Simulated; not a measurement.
The numbers below are computed, except where a source is named.
Rn2+, configuration [Xe] 4f14 5d8 6s2 6p4 6d2 (not the ground configuration).

Level of theory: scalar-relativistic Kohn-Sham, BP86, spin-polarised, spherical densities, point nucleus; open shells are filled with parallel spins first (spin-orbit coupling, left out, can overturn this in heavy ions) (a radial shooting solver on a logarithmic mesh with Libxc functionals).

Energy parts (eV):
part                       energy
total                  -640923.76
kinetic                 735640.75
electron-nucleus      -1605488.08
Hartree                 240364.31
exchange-correlation    -11440.74

Orbitals (lengths in bohr, moments of r in powers of bohr; r(90%) holds 90 % of the orbital's charge):
orbital  occ.  eigenvalue (eV)  r(90%)   <1/r>
1s up       1        -98704.77  0.0277   109.5
1s down     1        -98704.70  0.0277   109.5
2s up       1        -18007.20  0.0985   25.75
2s down     1        -18006.83  0.0985   25.75
2p up       3        -15268.70  0.0947   22.18
2p down     3        -15268.36  0.0947   22.18
3s up       1        -4447.071   0.239   9.527
3s down     1        -4446.890   0.239   9.527
3p up       3        -3673.069   0.248   8.506
3p down     3        -3672.869   0.248   8.506
3d up       5        -2933.299   0.233   7.950
3d down     5        -2933.003   0.233   7.949
4s up       1        -1090.922   0.510   4.128
4s down     1        -1090.533   0.510   4.127
4p up       3        -837.5546   0.552   3.681
4p down     3        -837.1838   0.552   3.680
4d up       5        -559.7878   0.591   3.319
4d down     5        -559.3588   0.591   3.319
4f up       7        -257.0887   0.638   2.953
4f down     7        -256.5948   0.637   2.955
5s up       1        -240.9476    1.08   1.802
5s down     1        -239.1198    1.08   1.806
5p up       3        -166.1602    1.23   1.561
5p down     3        -164.1171    1.23   1.564
5d up       5         -82.5510    1.52   1.263
5d down     3         -80.3665    1.52   1.265
5f up       0         -13.3102    3.21  0.6701
5f down     0         -10.9296    3.36  0.6622
6s up       1         -50.3638    2.42  0.7646
6s down     1         -47.9605    2.41  0.7685
6p up       3         -32.4439    2.95  0.6219
6p down     1         -29.8918    2.97  0.6226
6d up       2         -14.6924    4.33  0.4261
6d down     0         -12.5337    4.62  0.4060
7s up       0         -14.4366    5.29  0.3392
7s down     0         -12.9770    5.57  0.3204

The highest occupied level is 6d up at -14.692 eV. Spin moment in Bohr magnetons: 6. Summed over all electrons, <r^2> = 67.91 bohr^2, which gives a Langevin (diamagnetic) susceptibility term of -53.8 x 10^-6 cm^3/mol.

The run behind this needed 0.46 s on one thread (processor not recorded).
